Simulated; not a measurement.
The numbers below are computed, except where a source is named.
Q: The polonium ion Po+, configuration [Hg] 6p3. Code: a radial shooting solver on a logarithmic mesh with Libxc functionals. Model: scalar-relativistic Kohn-Sham, exchange-only r2SCAN, spin-polarised, spherical densities, finite nucleus; open shells are filled with parallel spins first (spin-orbit coupling, left out, can overturn this in heavy ions); meta-GGA in the generalised Kohn-Sham scheme; Fermi nuclear charge, rms radius 5.5628 fm. Some entries of the table are withheld. Estimate them.

orbital,occ.,eigenvalue (eV),<1/r> (bohr^-1),r(max) (bohr)
1s up,1,-93332.33,105.2,0.009479
1s down,1,-93332.25,105.2,0.009479
2s down,1,-16883.85,24.75,0.05523
2s up,1,-16883.85,24.75,0.05523
2p up,3,-14404.51,21.54,0.04622
2p down,3,-14404.47,21.54,0.04622
3s up,1,-4116.309,9.178,0.1557
3s down,1,-4116.287,9.178,0.1557
3p up,3,-3407.355,8.250,0.1564
3p down,3,-3407.323,8.250,0.1564
3d up,5,-2703.675,7.716,0.1277
3d down,5,-2703.645,7.716,0.1277
4s up,1,-971.1046,3.956,0.3495
4s down,1,-971.0403,3.956,0.3496
4p up,3,-737.7401,3.549,0.3694
4p down,3,-737.6738,3.549,0.3694
4d up,5,-472.6213,3.193,0.3748
4d down,5,-472.5447,3.194,0.3748
5s up,1,-182.7050,1.681,0.7547
5s down,1,-182.5002,1.680,0.7549
4f up,7,-182.1275,2.812,0.3356
4f down,7,-182.0383,2.813,0.3356
5p up,3,-116.4349,1.448,0.8398
5p down,3,-116.3049,1.447,0.8404
5d up,5,-41.6089,1.115,0.9961
5d down,5,-41.2021,1.126,0.9951
6s up,1,(1),0.6200,1.812
6s down,1,(2),0.6489,1.763
6p up,3,(3),0.4797,2.256
6p down,0,(4),0.4948,2.198

A: 
(1) 6s up eigenvalue (eV): -25.6313
(2) 6s down eigenvalue (eV): -22.3801
(3) 6p up eigenvalue (eV): -13.5940
(4) 6p down eigenvalue (eV): -9.4266

Timing: the calculation behind this took 0.34 s on one thread (processor not recorded).
